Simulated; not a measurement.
H4Al2F2O4, singlet, at a GFN2-xTB geometry (such geometries of metal compounds can be far from the true shape); PBE0/STO-3G.

The program was given this input:
Input:
```yaml
crystal:
  periodic: [false, false, false]
  atoms:
    - {symbol: Al, position_ang: [1.35802016, 0.01634405, -0.02034823]}
    - {symbol: Al, position_ang: [-1.35802016, -0.01634405, 0.02034823]}
    - {symbol: F, position_ang: [-0.01434739, 1.19837546, 0.00502590]}
    - {symbol: O, position_ang: [2.07830970, 0.01884421, 1.43971609]}
    - {symbol: H, position_ang: [2.36678436, 0.01854016, 2.33571943]}
    - {symbol: O, position_ang: [2.09992097, 0.03132440, -1.47436273]}
    - {symbol: H, position_ang: [2.17978210, 0.03621964, -2.41360397]}
    - {symbol: F, position_ang: [0.01434739, -1.19837546, -0.00502590]}
    - {symbol: O, position_ang: [-2.09992097, -0.03132440, 1.47436273]}
    - {symbol: H, position_ang: [-2.17978210, -0.03621964, 2.41360397]}
    - {symbol: O, position_ang: [-2.07830970, -0.01884421, -1.43971609]}
    - {symbol: H, position_ang: [-2.36678436, -0.01854016, -2.33571943]}
basis:
  gaussian:
    orbitals: STO-3G
hamiltonian:
  xc: pbe0
```

Output, abridged:

```
Functional definition: PBE0
687 factors; integrals over basis functions are off by at most 7.3e-5 eV
mean field evaluation 1: about -26509.3731 eV, gradient 4.7e1 eV
mean field evaluation 2: about -26511.4798 eV, gradient 4.1e1 eV
mean field evaluation 4: about -26516.0479 eV, gradient 8.0e-1 eV
mean field evaluation 8: about -26516.0332 eV, gradient 1.1e-2 eV
mean field -26516.03315740 eV, -974.4462453216 hartree, gradient 1.4e-5 eV, S^2 0.000000; 0 other end points of the search recorded, 0 dependent functions left out
reference -26516.03318158 eV, -974.4462462102 hartree; 40, 40 occupied and 12, 12 virtual orbitals, 687 factors
Total energy: -26516.03318158 eV, -974.4462462102 hartree
```
